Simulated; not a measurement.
The radon ion Rn60+, 26 electrons, occupied as [Ne] 3s2 3p5 3d8 4s1 (not the ground configuration).

Method: Dirac Kohn-Sham, PBE, spin-unpolarised, spherical densities, finite nucleus; open shells fill j = l - 1/2 first; Fermi nuclear charge, rms radius 5.6915 fm; computed with a radial shooting solver on a logarithmic mesh with Libxc functionals.

Energy parts (hartree):
total: -20246.9580
kinetic: 24500.1545
electron-nucleus: -47426.5038
Hartree: 2952.2172
exchange-correlation: -272.8259

Orbitals (lengths in bohr, moments of r in powers of bohr):
| orbital | occ. | eigenvalue (hartree) | <r^2> |
|---|---|---|---|
| 1s1/2 | 2 | -3761.789 | 0.0003153 |
| 2s1/2 | 2 | -800.7949 | 0.004660 |
| 2p1/2 | 2 | -777.3461 | 0.003247 |
| 2p3/2 | 4 | -675.3766 | 0.004399 |
| 3s1/2 | 2 | -293.0983 | 0.02849 |
| 3p1/2 | 2 | -283.0280 | 0.02555 |
| 3p3/2 | 3 | -258.1585 | 0.03084 |
| 3d3/2 | 4 | -242.7345 | 0.02290 |
| 3d5/2 | 4 | -237.3590 | 0.02430 |
| 4s1/2 | 1 | -148.3630 | 0.1059 |
| 4p1/2 | 0 | -143.9593 | 0.1023 |
| 4p3/2 | 0 | -134.9518 | 0.1169 |
| 4d3/2 | 0 | -128.4602 | 0.1059 |
| 4d5/2 | 0 | -126.4721 | 0.1098 |
| 4f5/2 | 0 | -119.8094 | 0.08501 |
| 4f7/2 | 0 | -119.1262 | 0.08652 |
| 5s1/2 | 0 | -89.56388 | 0.2853 |

The highest occupied level is 4s1/2 at -4037.2 eV. The density falls to 0.001 e/bohr^3 at r = 0.72 bohr. Summed over all electrons, <r^2> = 0.5293 bohr^2, which gives a Langevin (diamagnetic) susceptibility term of -0.419 x 10^-6 cm^3/mol.

Cost: the calculation behind this took 0.06 s on one thread (processor not recorded).
